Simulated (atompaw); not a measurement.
What one change does to a pseudopotential (Pa (Z = 91), PAW (atompaw))

atompaw 4.2.0.5 input, output lines left out:

```
Pa 91
LDA-PW scalarrelativistic loggrid 2001 logderivrange -9 5 351
7 7 6 5 0 0
7 0 1.75
7 1 0.25
6 2 1
5 3 2
0 0 0
c
c
c
c
c
v
v
c
c
c
c
v
v
c
c
v
v
c
v
3
3.00 2.55 2.90 2.05
n
n
n
y
2.05
n
custom rrkj gramschmidtortho sinc
bessel
2.60
1.95
3.00
3.00
1.35
1.25
3.00
3.00
```

Change: augmentation sinc compensation charge, radius 2.55 bohr; PAW radius 3.00 bohr; waves and projectors: custom polynom2 7 10 vanderbiltortho.

Cutoffs: the cutoffs (Ry, on a coarse ladder) from which the occupation-weighted sum of valence levels, in a spherical-Bessel basis at the reference potential, stays within 10 and 1 mRy of its value at 400 Ry; they do not see the model core or the augmentation charge, which bear on the density cutoff.

Problem. What does the change do?

Solution. The range in which the s phases agree widens (upper end 3.2 → 4.6); the range in which the p phases agree widens (upper end 1.0 → at the end of the scan); neither file shows a bound ghost.

| quantity | base | changed |
| --- | --- | --- |
| cutoff, loose | 90 Ry | over 300 Ry |
| cutoff, tight | 160 Ry | over 300 Ry |
| loose cutoff by channel (10 mRy a level) | s 8 Ry, p 10 Ry, d 90 Ry, f 12 Ry | s 10 Ry, p 10 Ry, d 230 Ry, f 15 Ry |
| bound ghosts | none | none |
| s: phases at 3.01 bohr within 0.05 rad from the reference energy up to (Ry; the scan ends near 5) | 3.2 | 4.6 |
| p: phases at 3.01 bohr within 0.05 rad from the reference energy up to (Ry; the scan ends near 5) | 1.0 | to the end of the scan |
| d: phases at 3.01 bohr within 0.05 rad from the reference energy up to (Ry; the scan ends near 5) | 2.4 | 2.2 |
| f: phases at 3.01 bohr within 0.05 rad from the reference energy up to (Ry; the scan ends near 5) | 1.1 | 0.9 |
| lowest overlap eigenvalue by channel | s 0.44, p 0.09, d 0.55, f 0.90 | s 0.28, p 0.80, d 1.00, f 1.00 |

 The cutoffs see the waves, projectors and local potential, not the compensation charge or the core.

Of two timed runs behind this, the shorter took 9.9 s of wall time and the longer 10 s, on one thread (processor not recorded).
